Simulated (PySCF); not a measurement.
Isomers of CH7ClGeSi. Method used: PySCF 2.14.0, PBE0-D3(BJ)/def2-SVP geometry optimisation, gas phase. One conformer each; no zero-point energy, no entropy. No frequencies were run at this level. Point groups hold within 0.08 Å.

**Question.** Rank from lowest to highest electronic energy at this level (kcal/mol).
A. `[SiH3][C@H](Cl)[GeH3]`
B. `[Cl:1][CH2:2][SiH2:3][GeH3:4]` with Cl1–C2–Si3–Ge4 -53°
C. `[SiH3:1][GeH2:2][CH2:3][Cl:4]` with Si1–Ge2–C3–Cl4 -48°

**Answer.** B (0.0), C (2.8), A (9.1).

| SMILES | E (Eh) | E rel (kcal/mol) | dipole (D) | point group | A, B, C (MHz) |
| --- | --- | --- | --- | --- | --- |
| ClC[SiH2][GeH3] | -2867.90039 | 0.0 | 1.51 | C1 | 4153, 1226, 1002 |
| [SiH3][GeH2][CH2]Cl | -2867.89588 | 2.8 | 1.49 | C1 | 3230, 1694, 1187 |
| [SiH3][C@H](Cl)[GeH3] | -2867.88581 | 9.1 | 1.36 | C1 | 3013, 1678, 1138 |

**Question.** How do the relative energies change in single points at HF/pcSseg-2 (no added dispersion term) on the same geometries?

**Answer.** 
```
               SMILES  PBE0-D3(BJ)/def2-SVP (kcal/mol)  HF/pcSseg-2 (kcal/mol)  shift
      ClC[SiH2][GeH3]                              0.0                     0.0    0.0
  [SiH3][GeH2][CH2]Cl                              2.8                     2.7   -0.1
[SiH3][C@H](Cl)[GeH3]                              9.1                     6.9   -2.2
```

Each column counts from its own lowest isomer. The order is unchanged; the largest shift is 2.2 kcal/mol.

Wall times with 11 atoms in the input: HF/pcSseg-2 NMR shielding (3 runs), 18 to 54 s each; PBE0-D3(BJ)/def2-SVP geometry optimisation (3 runs), 50 s each. They ran on one thread of AMD EPYC or Arm Neoverse V1 (where recorded). This isn't a like-for-like benchmark. Some hosts were shared with other jobs.
